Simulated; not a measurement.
Problem. These are the eigenvalues of the occupied orbitals of an atom or ion with whole-number occupations (eV). Calculated with a radial shooting solver on a logarithmic mesh with Libxc functionals: Dirac Kohn-Sham, PBE, spin-unpolarised, spherical densities, finite nucleus; Fermi nuclear charge, rms radius of each element as measured or else 0.836 A^(1/3) + 0.57 fm.

1s1/2: -101621.3
2s1/2: -23066.61
2p1/2: -22478.39
2p3/2: -19826.41
3s1/2: -9192.937
3p1/2: -8972.788
3p3/2: -8266.280

Which element is it, and in what charge state? The configuration may be excited. Open shells, if any, fill j = l - 1/2 first.

Solution. Z = 85, astatine, charge +69: At69+ in [Ne] 3s2 3p4. The list shows which subshells hold electrons but not how many an open one holds; the 1s level, -3734.5 hartree, gives Z - s = 86.4 by -(Z - s)^2/2, which with screening and relativity narrows Z to a few neighbours, and the depths of the outer levels then fix element, charge and occupations together.

Run time: the calculation behind this took 0.04 s (wall time) on one thread (processor not recorded).
